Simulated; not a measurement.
Am8+, 87 electrons, occupied as [Xe] 4f14 5d9 5f2 6s2 6p6 (not the ground configuration). Calculated with a radial shooting solver on a logarithmic mesh with Libxc functionals: scalar-relativistic Kohn-Sham, PBEsol, spin-polarised, spherical densities, finite nucleus; open shells are filled with parallel spins first (spin-orbit coupling, left out, can overturn this in heavy ions); Fermi nuclear charge, rms radius 5.9048 fm.

Normalised radial functions P(r) = r R(r), r in bohr:

r,5d up
0.001936,0.0002
0.002582,0.0004
0.003444,0.0008
0.004593,0.0018
0.006078,0.0037
0.008106,0.0077
0.01081,0.0160
0.01442,0.0322
0.01923,0.0629
0.02565,0.1173
0.03421,0.2051
0.04563,0.3278
0.06086,0.4608
0.08118,0.5313
0.1083,0.4234
0.1444,0.0572
0.1926,-0.4570
0.2569,-0.7501
0.3426,-0.4447
0.457,0.3898
0.6046,1.1401
0.8064,1.2872
1.076,0.8551
1.435,0.3490
1.913,0.0820
2.552,0.0097
3.404,0.0005
4.54,0.0000

5d up: eigenvalue -237.55 eV, 2 radial nodes at r = 0.149, 0.404 bohr, <r> = 0.799 bohr, 90 % of the charge inside 1.15 bohr.

Cost: the run behind this took 0.4 s on one thread (processor not recorded).
